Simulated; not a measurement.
**A geometry optimisation of CH2AlBCuI with PBE0-D3(BJ)/def2-SVP**

The starting geometry of this gas-phase singlet was optimised with GFN2-xTB.

```yaml
atoms:
  - { symbol: C, position_ang: [0.1636, 0.5239, 0.0942] }
  - { symbol: Al, position_ang: [1.7551, 1.2116, 0.8659] }
  - { symbol: B, position_ang: [-1.1457, 0.1470, -0.1141] }
  - { symbol: Cu, position_ang: [-0.6822, 1.0886, 1.7654] }
  - { symbol: I, position_ang: [4.1442, 1.3659, 0.0606] }
  - { symbol: H, position_ang: [-2.1020, -0.2754, -0.6018] }
  - { symbol: H, position_ang: [1.7498, 1.8669, 2.3246] }
```

**Question.** Where would you expect an optimisation with PBE0-D3(BJ)/def2-SVP to take it?

**Answer.** A new bond forms, giving a structure with H7 bridging Cu4 and Al2, given below by its coordinates. Contacts that close: Cu4–H7 (2.61 → 1.86 Å).

The energy falls by 0.20 eV over 12 steps:

```json
{"step": "1", "E − E(last) (eV)": "0.205"}
{"step": "2", "E − E(last) (eV)": "0.072"}
{"step": "3", "E − E(last) (eV)": "0.058"}
{"step": "5", "E − E(last) (eV)": "0.036"}
{"step": "6", "E − E(last) (eV)": "0.030"}
{"step": "7", "E − E(last) (eV)": "0.004"}
{"step": "8", "E − E(last) (eV)": "0.001"}
{"step": "10", "E − E(last) (eV)": "0.000"}
{"step": "11", "E − E(last) (eV)": "0.000"}
{"step": "12", "E − E(last) (eV)": "0.000"}
```

Final geometry (Å):

```xyz
7

C     0.2558    0.4804   -0.0463
Al    1.7928    1.1612    0.7338
B    -1.0824    0.1646   -0.1075
Cu   -0.3709    1.1416    1.7300
I     4.1688    1.4282    0.1873
H    -2.1963   -0.1833   -0.3478
H     1.3150    1.7358    2.2453
```

No frequencies were run, so the end isn't proven a minimum. Atoms past krypton carry core potentials, without spin–orbit terms. Run with an electronic-structure code, 47 s on 2 threads of Arm Neoverse V1, with other jobs on the host.
